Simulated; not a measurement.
The numbers below are computed, except where a source is named.
Species: the carbon ion C+. Configuration: [He] 2s2 2p1. Level of theory: non-relativistic Kohn-Sham, r2SCAN, spin-polarised, spherical densities, point nucleus; open shells are filled with parallel spins first; meta-GGA in the generalised Kohn-Sham scheme (a radial shooting solver on a logarithmic mesh with Libxc functionals).

Unscreened Slater integrals over Kohn-Sham orbitals (eV). They are taken over the spin-up orbitals.

\begin{tabular}{lr}
integral & value \\ \hline
F0(2p,2p) & 16.758 \\
F2(2p,2p) & 7.7490 \\
F0(2p,2s) & 16.819 \\
G1(2p,2s) & 10.433 \\
F0(2p,1s) & 23.641 \\
G1(2p,1s) & 2.4008 \\
F0(2s,2s) & 16.980 \\
F0(2s,1s) & 23.886 \\
G0(2s,1s) & 1.7720 \\
F0(1s,1s) & 95.052 \\
\end{tabular}

Derived for the open shells (J is the average intra-shell exchange parameter used in DFT+U). 2p: J = F2/5 = 1.550 eV.

The calculation behind this needed 0.08 s on one thread (processor not recorded).
